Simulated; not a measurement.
Q: Ionisation ladder of actinium, from Ac57+ to Ac60+. Each ion is in the ground configuration listed by NIST, and IE = E(next ion) - E(this ion). Calculated with a radial shooting solver on a logarithmic mesh with Libxc functionals: scalar-relativistic Kohn-Sham, BLYP, spin-unpolarised, spherical densities, finite nucleus; Fermi nuclear charge, rms radius 5.6697 fm.

species      configuration  IE, Delta-SCF (eV)  -e(HOMO) (eV)  HOMO
Ac57+    [Ar] 3d10 4s2 4p2                   ?         3596.2    4p
Ac58+    [Ar] 3d10 4s2 4p1              3703.7         3669.4    4p
Ac59+        [Ar] 3d10 4s2                   ?         4081.3    4s
Ac60+        [Ar] 3d10 4s1              4192.7         4156.8    4s

Estimate the withheld Delta-SCF values.

A: Ac57+: 3630.4 eV (NIST 3811); Ac59+: 4117.0 eV (NIST 4093).

Beside tabulated values, note that spin-unpolarised runs miss the spin-polarisation part of the exchange energy of open shells, and scalar-relativistic runs lack spin-orbit coupling.

Time and hardware: 5 timed runs behind this needed 0.09 to 4.4 s of wall time each (median 0.1 s), on one thread (processor not recorded).
